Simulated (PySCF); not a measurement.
B(Me)(vinyl)(NH2) (C3H8BN), SMILES NB(C=C)C. Atoms are numbered in the order given.

```xyz
13

B      0.2175     0.2207     0.3658
C      1.3625    -0.0941     1.4136
H      1.3601    -1.1642     1.6862
H      1.3027     0.4952     2.3433
H      2.3507     0.0966     0.9570
C      0.1513    -0.5731    -0.9933
C     -0.9772    -0.8637    -1.6589
H      1.0885    -0.9709    -1.4083
H     -0.9870    -1.4520    -2.5834
H     -1.9595    -0.5381    -1.2943
N     -0.7456     1.2032     0.6330
H     -0.7814     1.7225     1.5021
H     -1.4626     1.4703    -0.0315
```

Geometry optimised at B3LYP-D3(BJ)/def2-SVP. This is a generated structure with no PubChem entry under its InChIKey; it may be hypothetical. The values are those of a single conformer.

The numbers are results of PBE/def2-TZVP (PySCF), not measurements.

Atomic charges (e):

```json
[
 {"atom": "B1", "meta-Löwdin": "0.14", "IAO": "0.23", "Löwdin": "-0.70", "Mulliken": "0.20"},
 {"atom": "C2", "meta-Löwdin": "-0.46", "IAO": "-0.58", "Löwdin": "-0.27", "Mulliken": "-0.45"},
 {"atom": "H3", "meta-Löwdin": "0.13", "IAO": "0.16", "Löwdin": "0.15", "Mulliken": "0.13"},
 {"atom": "H4", "meta-Löwdin": "0.11", "IAO": "0.14", "Löwdin": "0.13", "Mulliken": "0.10"},
 {"atom": "H5", "meta-Löwdin": "0.13", "IAO": "0.16", "Löwdin": "0.15", "Mulliken": "0.13"},
 {"atom": "C6", "meta-Löwdin": "-0.20", "IAO": "-0.26", "Löwdin": "-0.12", "Mulliken": "-0.19"},
 {"atom": "C7", "meta-Löwdin": "-0.23", "IAO": "-0.29", "Löwdin": "-0.19", "Mulliken": "-0.24"},
 {"atom": "H8", "meta-Löwdin": "0.11", "IAO": "0.14", "Löwdin": "0.15", "Mulliken": "0.09"},
 {"atom": "H9", "meta-Löwdin": "0.12", "IAO": "0.15", "Löwdin": "0.12", "Mulliken": "0.11"},
 {"atom": "H10", "meta-Löwdin": "0.11", "IAO": "0.13", "Löwdin": "0.12", "Mulliken": "0.10"},
 {"atom": "N11", "meta-Löwdin": "-0.42", "IAO": "-0.52", "Löwdin": "0.09", "Mulliken": "-0.43"},
 {"atom": "H12", "meta-Löwdin": "0.24", "IAO": "0.27", "Löwdin": "0.18", "Mulliken": "0.22"},
 {"atom": "H13", "meta-Löwdin": "0.23", "IAO": "0.27", "Löwdin": "0.18", "Mulliken": "0.22"}
]
```

Task: Give the Mayer and Wiberg (Löwdin basis) orders of the bonds. (The exact figures need the calculation; the answer reports its results.)

Result: 
```
bond     Mayer  Wiberg
-------  -----  ------
B1–C2     1.03    1.28
C2–H3     0.94    0.86
C2–H4     0.95    0.87
C2–H5     0.94    0.85
B1–C6     1.01    1.16
C6–C7     1.91    2.12
C6–H8     0.93    0.80
C7–H9     0.95    0.90
C7–H10    0.95    0.89
B1–N11    1.40    1.83
N11–H12   0.91    0.89
N11–H13   0.91    0.89
```
